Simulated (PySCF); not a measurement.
Cards and structures have been mixed up. Pair them.

Structures:
1. `C[NH][Ga]([Cl])[Br]`
2. `N[CH2][GeH2][SH]`
3. `[PH3]->[Pd](<-[PH3])(<-[PH3])<-[PH3]`
4. `CC#[C][GeH2][NH]C`
5. `C=CC[C@@H]1[SiH2]OC[C@H]1Cl`

Card P (geometry PBE0-D3(BJ)/def2-SVP):
* Rotational constants A, B, C: 1.492, 0.865, 0.573 GHz
* Static isotropic polarisability (CAM-B3LYP/def2-SVPD): 111.7 au
* HOMO energy (CAM-B3LYP/def2-SVPD): -9.10 eV
* Point group: C1
* Strongest line among the 10 lowest singlet transitions (TDDFT CAM-B3LYP/def2-SVPD): S5 at 7.35 eV (169 nm, f = 0.322)
* Isotropic shieldings of nuclei other than C and H, by class (GIAO PBE/pcSseg-1): 284 (1 O), 324 (1 Si), 789 (1 Cl) ppm

Card Q (geometry PBE0-D3(BJ)/def2-SVP):
* Rotational constants A, B, C: 4.169, 2.834, 1.814 GHz
* Static isotropic polarisability (CAM-B3LYP/def2-SVPD): 75.7 au
* Lowest singlet excitation (TDDFT CAM-B3LYP/def2-SVPD): 5.69 eV (218 nm, f = 0.022)
* Vertical ionisation energy (ΔSCF CAM-B3LYP/def2-SVPD): 9.04 eV
* Dipole moment (CAM-B3LYP/def2-SVPD): 3.54 D
* Lowest triplet excitation (Tamm–Dancoff) (TDA CAM-B3LYP/def2-SVPD): 5.26 eV
* 13C chemical shifts (computed TMS as zero) by class (GIAO PBE0/pcSseg-1): 30.3 (1 C) ppm

Card R (geometry PBE0-D3(BJ)/def2-SVP):
* Rotational constants A, B, C: 1.805, 1.260, 0.746 GHz
* Static isotropic polarisability (CAM-B3LYP/def2-SVPD): 82.9 au
* 13C chemical shifts (computed TMS as zero) by class (GIAO PBE/pcSseg-2): 35.4 (1 C) ppm
* Vertical ionisation energy (ΔSCF CAM-B3LYP/def2-SVPD): 9.44 eV
* Core binding energies (ΔSCF SCAN, pcX-2 on the ionised atom, pcseg-1 elsewhere, spin-free X2C, 2p3/2 from a spin–orbit splitting computed afterwards within the 2p shell): Cl2p3/2 205.7, C1s 291.9, N1s 404.8, Cl1s 2828.3 eV

Card S (geometry PBE0-D3(BJ)/def2-SVP):
* Rotational constants A, B, C: 0.937, 0.931, 0.924 GHz
* Static isotropic polarisability (CAM-B3LYP/def2-SVPD): 157.5 au
* Lowest triplet excitation (Tamm–Dancoff) (TDA CAM-B3LYP/def2-SVPD): 4.65 eV
* Strongest line among the 10 lowest singlet transitions (TDDFT CAM-B3LYP/def2-SVPD): S7/S8 at 5.10 eV (243 nm, f = 0.194 summed over these states)
* Lowest singlet excitation (TDDFT CAM-B3LYP/def2-SVPD): 4.95 eV (251 nm, f = 0.002 summed over 2 states within 0.01 eV)
* HOMO energy (CAM-B3LYP/def2-SVPD): -6.70 eV
* Dipole moment (CAM-B3LYP/def2-SVPD): 0.02 D

Card T (geometry PBE0-D3(BJ)/def2-SVP):
- Rotational constants A, B, C: 6.761, 0.958, 0.858 GHz
- Static isotropic polarisability (CAM-B3LYP/def2-SVPD): 88.6 au
- Vertical ionisation energy (ΔSCF CAM-B3LYP/def2-SVPD): 8.67 eV
- Dipole moment (CAM-B3LYP/def2-SVPD): 1.24 D
- HOMO energy (CAM-B3LYP/def2-SVPD): -7.95 eV
- Largest of the computed one-bond spin–spin couplings (means over like bonds) (B3LYP/pcJ-1 (pcSseg-1 on Ge), spin–dipole term left out for some pairs): 13C–13C +164.1, 13C–1H +138.5 (×3), 13C–1H +138.1 (×3), 15N–1H -77.5, 13C–13C +72.4, 15N–13C -7.0 Hz
- Lowest triplet excitation (Tamm–Dancoff) (TDA CAM-B3LYP/def2-SVPD): 5.01 eV

All species are isolated and taken at one optimised geometry (atoms past krypton carry core potentials, spin–orbit coupling is left out); the electronic structure was computed with PySCF and density fitting. NMR classes are plain means over equivalent atoms (diastereotopic ones count apart unless rotation or inversion swaps them), as if these changed places fast.

Task: Which card belongs to which structure?

Result: P = 5, Q = 2, R = 1, S = 3, T = 4. What ties each card to its structure:
- 1 (card R), CH4BrClGaN, monoisotopic mass 212.8 u, 5 heavy atoms: 1 C in 1 class; core lines of C, Cl and N; an asymmetric top with C = 0.746 GHz; polarisability 82.9 au for 100 electrons.
- 2 (card Q), CH7GeNS, monoisotopic mass 139.0 u, 4 heavy atoms: 1 C in 1 class; an asymmetric top with C = 1.814 GHz, the highest such constant on the cards; polarisability 75.7 au for 68 electrons, the smallest shown; dipole 3.54 D. NMR values of atoms bound to Ge lack the spin–orbit term that these neighbours bring.
- 3 (card S), H12P4Pd, monoisotopic mass 241.9 u, 5 heavy atoms: a nearly spherical top with C = 0.924 GHz; polarisability 157.5 au for 118 electrons, the largest shown; a dipole under 0.05 D.
- 4 (card T), C4H9GeN, monoisotopic mass 145.0 u, 6 heavy atoms: an asymmetric top with C = 0.858 GHz; polarisability 88.6 au for 72 electrons; dipole 1.24 D.
- 5 (card P), C6H11ClOSi, monoisotopic mass 162.0 u, 9 heavy atoms: an asymmetric top with C = 0.573 GHz, the lowest such constant on the cards; polarisability 111.7 au for 86 electrons.

Time and hardware: 15 timed runs behind this (inputs of 9 to 20 atoms) took 10 s to 18 min of wall time each (median 1.7 min), on one thread of Intel Xeon Platinum 8259CL (where recorded). Of these: PBE0/pcSseg-1 NMR shielding (11 atoms), 10 s; PBE/pcSseg-1 NMR shielding (20 atoms), 1.7 min; PBE/pcSseg-2 NMR shielding (9 atoms), 2 min; PBE0-D3(BJ)/def2-SVP geometry optimisation (5 runs, 9 to 20 atoms), 30 s to 4.2 min each; TDDFT CAM-B3LYP/def2-SVPD (5 runs, 9 to 20 atoms), 78 s to 18 min each. This isn't a like-for-like benchmark. Some hosts were shared with other jobs.
